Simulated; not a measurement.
Reaction (redistribution): `[CH3][GeH2][CH]=O` + `[AlH2][SiH3]` → `O=[CH][GeH2][SiH3]` + `[CH3][AlH2]`

Program: an electronic-structure code. Geometries: PBE0-D4/def2-TZVP. ΔE: electronic, gas phase. CCSD(T)/CBS adds triple-zeta CCSD(T) − MP2 to the extrapolated MP2 energy (def2 sets, frozen cores). This one scheme is used for every species. Functionals use def2-TZVPP. B3LYP here is the variant with VWN-RPA as its local correlation; programs differ in this. For Ge outer-core shells are correlated without core-valence functions, which leaves a few kJ/mol of doubt a bond. Scalar relativity is left out up to krypton. One conformer a species, not always the lowest.

(1) Is it downhill or uphill in electronic energy at CCSD(T)/CBS, and by how much? (Estimate.)

(2) What do these levels give: PBE-D4, PBE0-D4, B3LYP-D4, r2SCAN, HF/def2-QZVPP, MP2/def2-QZVPP? (An estimate is asked.)

Largest T1 diagnostic among the species: 0.015.

Results:

(1) The calculation gave: Downhill: ΔE = -22.8 kJ/mol.

(2) Computed: PBE-D4 -24.1, PBE0-D4 -22.2, B3LYP-D4 -26.6, r2SCAN -27.5, HF/def2-QZVPP -18.1, MP2/def2-QZVPP -26.3 kJ/mol.

Wall-clock times of runs on species here: CCSD(T)/def2-QZVPP single point (2 runs), 3.9 s to 6.2 min each. They ran on 2 threads (processor not recorded), plus one NVIDIA H100 GPU for one of the runs. Some shared GPUs; development build.
